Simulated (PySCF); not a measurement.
Someone meant to run PySCF with HF/pcseg-1 on Br2Ga (SMILES [Br][Ga+][Br]), charge +1, singlet, geometry from GFN2-xTB (such geometries of metal compounds can be far from the true shape).

Input for PySCF:
```python
from pyscf import gto, scf

mol = gto.M(
    atom='''
Ga    0.00000000    0.00000000    0.00000000
Br    0.00000000    0.00000000    1.03165932
Br   -0.00000000   -0.00000000   -2.29257626
''',
    basis='pcseg-1',
    charge=1,
    spin=0,
    verbose=4,
)

mf = scf.RHF(mol)
mf.kernel()
mf.analyze()
```

What the program printed (banner, timings and long lists left out):

```
PySCF version 2.14.0

[INPUT] verbose = 4
[INPUT] num. atoms = 3
[INPUT] num. electrons = 100
[INPUT] charge = 1
[INPUT] spin (= nelec alpha-beta = 2S) = 0
[INPUT] symmetry False subgroup None
[INPUT] Mole.unit = angstrom
[INPUT] Symbol           X                Y                Z      unit          X                Y                Z       unit  Magmom
[...]
nuclear repulsion = 1001.98447859167
number of shells = 9
number of NR pGTOs = 246
number of NR cGTOs = 81
basis = pcseg-1
ecp = {}

******** <class 'pyscf.scf.hf.RHF'> ********
method = RHF
initial guess = minao
damping factor = 0
level_shift factor = 0
DIIS = <class 'pyscf.scf.diis.CDIIS'>
diis_start_cycle = 1
diis_space = 8
diis_damp = 0
SCF conv_tol = 1e-09
SCF conv_tol_grad = None
SCF max_cycles = 50
direct_scf = True
direct_scf_tol = 1e-13
Set gradient conv threshold to 3.16228e-05
Initial guess from minao.
init E= -7069.81042324436
[...]
cycle= 1 E= -7062.59894511635  delta_E= 7.21  |g|= 0.669  |ddm|= 3.31
[...]
cycle= 2 E= -7062.7334059883  delta_E= -0.134  |g|= 0.302  |ddm|=  2.1
[...]
cycle= 3 E= -7062.75764241853  delta_E= -0.0242  |g|= 0.0458  |ddm|= 0.684
[...]
cycle= 4 E= -7062.75876555041  delta_E= -0.00112  |g|= 0.0142  |ddm|= 0.152
[...]
cycle= 5 E= -7062.75890408533  delta_E= -0.000139  |g|= 0.00425  |ddm|= 0.0792
[...]
cycle= 6 E= -7062.75892228409  delta_E= -1.82e-05  |g|= 0.000963  |ddm|= 0.0347
[...]
cycle= 7 E= -7062.75892340244  delta_E= -1.12e-06  |g|= 0.000284  |ddm|= 0.00725
[...]
cycle= 8 E= -7062.75892348579  delta_E= -8.34e-08  |g|= 8.6e-05  |ddm|= 0.00111
[...]
cycle= 9 E= -7062.75892349227  delta_E= -6.48e-09  |g|= 1.06e-05  |ddm|= 0.000383
[...]
cycle= 10 E= -7062.75892349238  delta_E= -1.15e-10  |g|= 1.23e-06  |ddm|= 3.81e-05
[...]
Extra cycle  E= -7062.75892349237  delta_E= 1.82e-11  |g|= 3.96e-07  |ddm|= 6.06e-06
converged SCF energy = -7062.75892349237
**** SCF Summaries ****
Total Energy =                       -7062.758923492365284
Nuclear Repulsion Energy =            1001.984478591666289
One-electron Energy =               -11797.899365540881263
Two-electron Energy =                 3733.155963456849349
Two-electron Coulomb Energy =         3987.061503965893280
DFT Exchange-Correlation Energy =     -253.905540509043931
HOMO-LUMO gap [eV] =                    13.391928716406547
**** MO energy ****
[...]
 ** Mulliken pop on meta-lowdin orthogonal AOs  **
 ** Mulliken pop  **
 ** Mulliken atomic charges  **
charge of    0Ga =      0.81609
charge of    1Br =      0.36249
charge of    2Br =     -0.17858

WARN: System has nonzero charge 1; the dipole moment is origin-dependent.
Location of origin: [0. 0. 0.]

Dipole moment(X, Y, Z, Debye): -0.00000,  0.00000,  3.23597
```

Task: Find the mistake and give the fix.

Result: Atom 2 was placed far too close to atom 1. The run ends without an error, but with the wrong result: -7062.75892 Eh against -7066.98033 Eh for the correct input (4.22 Eh). Signs: nuclear repulsion 1001.98 Eh in place of 642.26 Eh. Mend: move it back to a bonding distance.
```diff
     atom='''
-Ga    0.00000000    0.00000000    0.00000000
-Br    0.00000000    0.00000000    1.03165932
-Br   -0.00000000   -0.00000000   -2.29257626
+Ga    0.000000    0.000000    0.000000
+Br    0.000000    0.000000    2.292576
+Br   -0.000000   -0.000000   -2.292576
 ''',
```
